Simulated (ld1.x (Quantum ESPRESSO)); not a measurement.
# astatine: what ld1.x (Quantum ESPRESSO) 7.5 does with a changed input

Command:

```bash
ld1.x < At.in > At.out
```

Input:

```
&input
   title='At', zed=85., rel=2, dft='WC', iswitch=3,
   config='[Xe] 4f14 5d10 6s2 6p4', rel_dist='average',
   nld=3, rlderiv=2.50, eminld=-4.0, emaxld=5.0, deld=0.02
 /
 &inputp
   pseudotype=2, tm=.true., lloc=1,
   nlcc=.true., new_core_ps=.true.,
   file_pseudopw='At.UPF', file_wfcaegen='ae.wfc', file_wfcncgen='nc.wfc', file_beta='beta', file_chi='chi'
 /
2
6S  1  1   2.00   0.00  1.40  1.40  0.0
6P  2  1   4.00   0.00  2.30  2.30  0.0
 &test
   configts(1)='6s2 6p4'
 /
```

Output:

```
Program LD1 v.7.5

 %%%%%%%%%%%%%%%%%%%%%%%%%%%%%%%%%%%%%%%%%%%%%%%%%%%%%%%%%%%%%%%%%%%%%%%%%%%%%%
     Error in routine read_psconfig (1):
     ps-label wrong?
 %%%%%%%%%%%%%%%%%%%%%%%%%%%%%%%%%%%%%%%%%%%%%%%%%%%%%%%%%%%%%%%%%%%%%%%%%%%%%%

     stopping ...
```

Question: This input was made by a single change from one that runs to its end. What was changed?

Answer: The change: angular momentum of 6S typed wrongly. The program refuses the input: "read_psconfig: ps-label wrong?".
